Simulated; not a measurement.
Reactions of C2H7ClOSi (`CCO[SiH2]Cl`).

Gas-phase electronic energies from the program, PBE0-D4/def2-TZVP geometries. CBS: MP2 limit from def2 TZ/QZ plus the TZ coupled-cluster correction, frozen cores. This one scheme is used for every species, atoms too. Open shells (•) are unrestricted, without spin–orbit coupling. Spin–orbit coupling would lower the free atoms: a little for C, Cl, O, Si. Bonds to Ge are less sure, by a few kJ/mol each and by 10 to 20 or more in all where they break to atoms, as the def2 sets lack core-valence functions. Scalar relativity is left out up to krypton. One conformer a species, not always the lowest.

(1) Order these by ΔE at CCSD(T)/CBS, lowest first. (Best estimate.)
A. `CCO[SiH2]Cl` + `C[SiH2]O` → `C[SiH2]O[SiH2]Cl` + `CCO`
B. `CCO[SiH2]Cl` → `[SiH3]Cl` + `CC=O`
C. `CCO[SiH2]Cl` + `CNCS` → `CNCSC` + `CO[SiH2]Cl`
D. `CCO[SiH2]Cl` + PH₃ → `CCO[SiH2]P` + HCl
E. `CCO[SiH2]Cl` + CH₃OH → `CCO[SiH2]OC` + HCl
F. `CCO[SiH2]Cl` + `C[NH][GeH2][Cl]` → `C[N]([SiH2]Cl)[GeH2][Cl]` + `CCO`
G. `CCO[SiH2]Cl` → `CO[SiH2]Cl` + `[CH2]` (triplet)
H. `CCO[SiH2]Cl` → 2 C• + Cl• + 7 H• + O• + Si•

Largest T1 diagnostic: 0.014, for `CC=O`.

Answers

(1) A (-17.1 kJ/mol), E (-1.7 kJ/mol), C (+11.1 kJ/mol), F (+37.2 kJ/mol), D (+91.0 kJ/mol), B (+192.5 kJ/mol), G (+449.5 kJ/mol), H (+4447.5 kJ/mol).

Wall-clock times of runs on species here: PBE0-D4/def2-TZVP vibrational analysis (14 runs), 1.5 s to 5.6 min each. They ran on 2 to 4 threads of various AMD EPYC, Arm Neoverse and Intel Xeon processors (where recorded), plus one NVIDIA H100 GPU for one of the runs. Some shared hosts and GPUs; development build.
